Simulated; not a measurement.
Ionisation ladder of protactinium, from Pa XXIII to Pa XLIV. Each ion is in the ground configuration listed by NIST, and IE = E(next ion) - E(this ion). Calculated with a radial shooting solver on a logarithmic mesh with Libxc functionals: Dirac Kohn-Sham, relativistic LDA (MacDonald-Vosko exchange, VWN5 correlation), spin-unpolarised, spherical densities, finite nucleus; open shells fill j = l - 1/2 first; Fermi nuclear charge, rms radius 5.6995 fm.

| species | configuration | E (hartree) | IE, Delta-SCF (eV) | <r> HOMO (bohr) | IE, NIST (eV) | kind | error (eV) |
|---|---|---|---|---|---|---|---|
| Pa XXIII | [Xe] 4f14 5d1 | -27031.7998 | 547.96 | 0.774 | 546 | theory | +2.0 |
| Pa XXIV | [Xe] 4f14 | -27011.6628 | 675.31 | 0.724 | 690 | theory | -14.7 |
| Pa XXV | [Kr] 4d10 4f14 5s2 5p5 | -26986.8456 | 706.90 | 0.719 | 720 | theory | -13.1 |
| Pa XXVI | [Kr] 4d10 4f14 5s2 5p4 | -26960.8676 | 738.74 | 0.713 | 760 | theory | -21.3 |
| Pa XXVII | [Kr] 4d10 4f14 5s2 5p3 | -26933.7195 | 770.79 | 0.707 | 790 | theory | -19.2 |
| Pa XXVIII | [Kr] 4d10 4f14 5s2 5p2 | -26905.3935 | 870.00 | 0.650 | 880 | theory | -10.0 |
| Pa XXIX | [Kr] 4d10 4f14 5s2 5p1 | -26873.4217 | 905.15 | 0.645 | 920 | theory | -14.9 |
| Pa XXX | [Kr] 4d10 4f14 5s2 | -26840.1582 | 1005.0 | 0.627 | 1020 | theory | -15.0 |
| Pa XXXI | [Kr] 4d10 4f14 5s1 | -26803.2267 | 1041.0 | 0.623 | 1060 | theory | -19.0 |
| Pa XXXII | [Kr] 4d10 4f14 | -26764.9706 | 1220.8 | 0.348 | 1150 | theory | +70.8 |
| Pa XXXIII | [Kr] 4d10 4f13 | -26720.1069 | 1282.9 | 0.344 | 1220 | theory | +62.9 |
| Pa XXXIV | [Kr] 4d10 4f12 | -26672.9608 | 1346.1 | 0.340 | 1300 | theory | +46.1 |
| Pa XXXV | [Kr] 4d10 4f11 | -26623.4916 | 1410.4 | 0.336 | 1370 | theory | +40.4 |
| Pa XXXVI | [Kr] 4d10 4f10 | -26571.6589 | 1475.8 | 0.333 | 1450 | theory | +25.8 |
| Pa XXXVII | [Kr] 4d10 4f9 | -26517.4230 | 1542.3 | 0.329 | 1520 | theory | +22.3 |
| Pa XXXVIII | [Kr] 4d10 4f8 | -26460.7442 | 1609.8 | 0.326 | 1600 | theory | +9.8 |
| Pa XXXIX | [Kr] 4d10 4f7 | -26401.5836 | 1678.4 | 0.322 | 1670 | theory | +8.4 |
| Pa XL | [Kr] 4d10 4f6 | -26339.9023 | 1762.1 | 0.315 | 1760 | theory | +2.1 |
| Pa XLI | [Kr] 4d10 4f5 | -26275.1473 | 1833.4 | 0.312 | 1830 | theory | +3.4 |
| Pa XLII | [Kr] 4d10 4f4 | -26207.7702 | 1905.8 | 0.309 | 1910 | theory | -4.2 |
| Pa XLIII | [Kr] 4d10 4f3 | -26137.7327 | 1979.2 | 0.306 | 1980 | theory | -0.8 |
| Pa XLIV | [Kr] 4d10 4f2 | -26064.9967 | 2053.7 | 0.303 | 2060 | theory | -6.3 |

Reference values: NIST Atomic Spectra Database (exp. = measured, semi-emp. = semi-empirical, theory = theoretical value adopted there). The ionisation energy per charge of the ion left behind rises most, in proportion, at Pa XXIV ([Xe] 4f14), from 23.824 to 28.138 eV. Spin polarisation and multiplet splitting are left out, so open shells lie too high by an amount that depends on their filling.

Beside tabulated values, note that spin-unpolarised runs miss the spin-polarisation part of the exchange energy of open shells.

Cost: 23 timed runs behind this needed 0.1 to 0.14 s of wall time each (median 0.11 s), on one thread (processor not recorded).
